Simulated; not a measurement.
Rg26+, 85 electrons, occupied as [Hg] 5f(5/2: 5, 7/2: 0) (not the ground configuration).

Calculated with a radial shooting solver on a logarithmic mesh with Libxc functionals: Dirac Kohn-Sham, relativistic LDA (MacDonald-Vosko exchange, VWN5 correlation), spin-unpolarised, spherical densities, finite nucleus; Fermi nuclear charge, rms radius 6.05 fm (estimated from 0.836 A^(1/3) + 0.57 fm).

Energy parts (hartree):
| part | energy |
|---|---|
| total | -45768.9482 |
| kinetic | 64324.4600 |
| electron-nucleus | -123821.9011 |
| Hartree | 14221.9548 |
| exchange-correlation | -493.4620 |

Orbitals (lengths in bohr, moments of r in powers of bohr; <r^-3> diverges for s and p1/2; r(90%) holds 90 % of the orbital's charge):
orbital  occ.  eigenvalue (hartree)  <1/r>  r(90%)  <r^-3>      <r^2>
1s1/2       2             -6824.507  180.2  0.0192       -  0.0001474
2s1/2       2             -1400.498  48.10  0.0666       -   0.002096
2p1/2       2             -1364.799  48.62  0.0562       -   0.001356
2p3/2       4             -993.8567  28.33  0.0738   70620   0.002502
3s1/2       2             -392.6862  16.92   0.162       -    0.01380
3p1/2       2             -375.2949  16.96   0.154       -    0.01205
3p3/2       4             -285.6129  11.54   0.186   19140    0.01799
3d3/2       4             -258.4462  11.45   0.165    3476    0.01316
3d5/2       6             -242.7989  10.62   0.173    2338    0.01466
4s1/2       2             -128.7724  7.231   0.335       -    0.06183
4p1/2       2             -120.2856  7.158   0.333       -    0.05993
4p3/2       4             -94.65203  5.306   0.391    5625    0.08374
4d3/2       4             -81.44347  5.148   0.387    1001    0.07928
4d5/2       6             -77.21125  4.852   0.402   649.1    0.08603
4f5/2       6             -59.82752  4.647   0.384   177.4    0.07331
4f7/2       8             -58.57253  4.537   0.390   161.1    0.07624
5s1/2       2             -50.19262  3.403   0.640       -     0.2326
5p1/2       2             -46.36212  3.311   0.653       -     0.2398
5p3/2       4             -38.62238  2.614   0.755    1725     0.3228
5d3/2       4             -32.91522  2.450   0.795   287.4     0.3504
5d5/2       6             -31.71808  2.337   0.822   185.6     0.3754
5f5/2       5             -24.73129  2.089   0.898   43.59     0.4330
5f7/2       0             -24.42747  2.052   0.910   39.55     0.4455
6s1/2       2             -25.05611  1.776    1.13       -     0.7506

The highest occupied level is 5f5/2 at -672.97 eV. The density falls to 0.001 e/bohr^3 at r = 1.65 bohr. The electron density at the nucleus is 3.127e+07 e/bohr^3.

Timing: the calculation behind this took 0.15 s on one thread (processor not recorded).
